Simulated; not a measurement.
Fr79+, 8 electrons, occupied as [He] 2s2 2p4 (the NIST ground configuration).

Calculated with a radial shooting solver on a logarithmic mesh with Libxc functionals: scalar-relativistic Kohn-Sham, LB94 model potential, spin-polarised, spherical densities, finite nucleus; open shells are filled with parallel spins first (spin-orbit coupling, left out, can overturn this in heavy ions); Fermi nuclear charge, rms radius 5.6951 fm.

Energy parts (hartree):
kinetic: 17375.7783
electron-nucleus: -32104.0588
Hartree: 678.4948
(The LB94 potential has no energy functional, so no total or exchange-correlation energy is given.)

Orbitals (lengths in bohr, moments of r in powers of bohr):
orbital  occ.  eigenvalue (hartree)  <1/r>       <r^4>      <r^2>
1s up       1             -4061.567  111.6   2.587e-07  0.0003037
1s down     1             -4061.862  111.6   2.582e-07  0.0003035
2s up       1             -983.0688  26.84  0.00003314   0.004391
2s down     1             -980.7887  26.82  0.00003325   0.004397
2p up       3             -880.9222  23.07  0.00002756   0.003758
2p down     1             -878.6700  23.07  0.00002766   0.003762
3s up       0             -413.5435  11.03   0.0008360    0.02390
3s down     0             -412.7784  11.02   0.0008402    0.02396
3p up       0             -383.7938  9.942   0.0008578    0.02382
3p down     0             -383.0675  9.931   0.0008624    0.02389

The highest occupied level is 2p down at -23910 eV. Spin moment in Bohr magnetons: 2. The spin density at the nucleus is -24.1 e/bohr^3 (1s -441.5, 2s 417.4). For comparison, the ionisation energy in NIST's Atomic Spectra Database is 23170 eV (theoretical). In exact Kohn-Sham theory the highest level is minus the ionisation energy, but local and semilocal functionals leave it too shallow, through self-interaction and a potential that decays too fast; potentials with the right tail come closer.

Timing: the calculation behind this needed 0.16 s (wall time) on one thread (processor not recorded).
